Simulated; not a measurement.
Reaction (redistribution): `C[Te][Te]C` + `CBC` → dimethyl telluride + `CB[Te]C`

Gas-phase electronic energies from the program, PBE0-D4/def2-TZVP geometries. CCSD(T)/CBS adds triple-zeta CCSD(T) − MP2 to the extrapolated MP2 energy (def2 sets, frozen cores). Functionals use def2-TZVPP. B3LYP here is the variant with VWN-RPA as its local correlation; programs differ in this. Elements past krypton have def2 core potentials. For Te outer-core shells are correlated without core-valence functions, which leaves a few kJ/mol of doubt a bond. Each species was taken in one conformer, which may not be the lowest.

```csv
level,ΔE (kcal/mol),difference from CCSD(T)/CBS
PBE-D4,10.5,0.5
r2SCAN-D4,11.0,1.0
PBE0-D4,11.3,1.3
B3LYP-D4,12.2,2.2
ωB97X-V,10.8,0.8
ωB97M-V,11.2,1.2
B2PLYP,10.7,0.7
PBE,10.6,0.6
r2SCAN,11.0,1.0
PBE0,11.3,1.3
B3LYP,12.4,2.4
HF/def2-TZVPP,13.9,3.9
MP2/def2-TZVPP,7.9,-2.1
SCS-MP2/def2-TZVPP,8.3,-1.7
CCSD/def2-TZVPP,8.1,-1.9
CCSD(T)/def2-TZVPP,7.2,-2.8
HF/def2-QZVPP,14.3,4.3
MP2/def2-QZVPP,9.6,-0.4
SCS-MP2/def2-QZVPP,10.0,0.0
HF/CBS(def2),14.3,4.3
MP2/CBS(def2),10.7,0.7
CCSD/CBS(def2),11.0,1.0
CCSD(T)/CBS,10.0,0
```

Largest T1 diagnostic among the species: 0.013.

In def2-TZVPP, CCSD(T) changes the Hartree–Fock value by −6.7 kcal/mol (the triples alone add −0.9 kcal/mol) and MP2 changes it by −6.0 kcal/mol.

CCSD(T)/CBS has its own doubt, a few kJ/mol and more with outer-core shells, so smaller differences from it don't rank the levels.

Wall times of runs on species here (9 to 11 atoms): PBE-D4/def2-TZVPP single point (4 runs), 2.2 to 4.5 s each; B3LYP-D4/def2-TZVPP single point (4 runs), 4.3 to 8.5 s each; MP2/def2-QZVPP single point (4 runs), 20 to 34 s each; CCSD(T)/def2-TZVPP single point (4 runs), 39 s to 4.6 min each. They ran on 2 to 4 threads of AMD EPYC 7B13 or Arm Neoverse V1 (where recorded). Some hosts were shared with other jobs. The program was a development build.
